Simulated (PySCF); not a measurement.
A species of formula C8H12 has this rotational fingerprint, computed with PBE0/pcSseg-1 in PySCF (dipole) on a GFN2-xTB geometry, gas phase:

| Property | Result |
| --- | --- |
| Rotational constants | A = 8197, B = 783.3, C = 761.5 MHz |
| Dipole components | \|μa\| = 0.60 D, \|μb\| = 0.03 D, \|μc\| = 0.03 D |
| Inertial defect | -43.15 u·Å² |
| κ | -0.99 |

Problem. Which structure is it? (One computed conformer of each.)
A. `[CH2:1]=[CH:2][C@@:3]1([CH3:4])[CH2:5][C:6]12[CH2:7][CH2:8]2` with C1–C2–C3–C4 -1°
B. 1,2-dimethyl-1,4-cyclohexadiene (`CC1=C(C)CC=CC1`)
C. `[CH2:1]=[CH:2]/[CH:3]=[CH:4]/[CH:5]1[CH2:6][CH2:7][CH2:8]1` with C1–C2–C3–C4 179°, C3–C4–C5–C6 123°, C4–C5–C6–C7 130°, C5–C6–C7–C8 -10°, C6–C7–C8–C5 10°, C4–C5–C8–C7 -129°

Solution. C. It is C=C/C=C/C1CCC1. The candidates at the same level (rigid rotor, commonest isotopes):

| SMILES | A (MHz) | B (MHz) | C (MHz) | μa (D) | μb (D) | μc (D) | Δ (u·Å²) | point group | rotor |
| --- | --- | --- | --- | --- | --- | --- | --- | --- | --- |
| C=C[C@@]1(C)CC12CC2 | 3443 | 1533 | 1370 | 0.51 | 0.22 | 0.04 | -107.61 | C1 | asymmetric top |
| C=C/C=C/C1CCC1 | 8197 | 783.3 | 761.5 | 0.60 | 0.03 | 0.03 | -43.15 | near Cs | – |
| CC1=C(C)CC=CC1 | 2946 | 2058 | 1249 | 0.40 | 0.00 | 0.01 | -12.48 | near C2v | asymmetric top |

`CC1=C(C)CC=CC1` has B 163 % too high; `C=C[C@@]1(C)CC12CC2` has B 96 % too high. No structure here is proved a minimum.

Time and hardware: 3 timed runs behind this (PBE0/pcSseg-1 NMR shielding; inputs of 20 atoms) took 24 to 56 s of wall time each, on one thread of Arm Neoverse V1 (where recorded). Some hosts were shared with other jobs.
